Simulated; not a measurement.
All-electron atom: Xe XLIV in [Ne] 3s1.

All-electron calculation, Dirac Kohn-Sham, PBEsol, spin-unpolarised, spherical densities, finite nucleus; Fermi nuclear charge, rms radius 4.7859 fm. Program: a radial shooting solver on a logarithmic mesh with Libxc functionals.

Energy parts (eV):
total: -154747.356
kinetic: 166399.094
electron-nucleus: -334961.536
Hartree: 16363.326
exchange-correlation: -2548.240

Orbitals (lengths in bohr, moments of r in powers of bohr):
1s1/2: occ. 2; eigenvalue (eV) -37222.34; <r^2> 0.0009627; small-component weight 3.97e-02
2s1/2: occ. 2; eigenvalue (eV) -8056.457; <r^2> 0.01484; small-component weight 8.81e-03
2p1/2: occ. 2; eigenvalue (eV) -7776.857; <r^2> 0.01088; small-component weight 8.79e-03
2p3/2: occ. 4; eigenvalue (eV) -7439.240; <r^2> 0.01206; small-component weight 8.36e-03
3s1/2: occ. 1; eigenvalue (eV) -3295.495; <r^2> 0.08254; small-component weight 3.45e-03

The highest occupied level is 3s1/2 at -3295.5 eV. The density falls to 0.001 e/bohr^3 at r = 0.69 bohr. Summed over all electrons, <r^2> = 0.1841 bohr^2, which gives a Langevin (diamagnetic) susceptibility term of -0.146 x 10^-6 cm^3/mol.

Time and hardware: the calculation behind this took 0.06 s of wall time on one thread (processor not recorded).
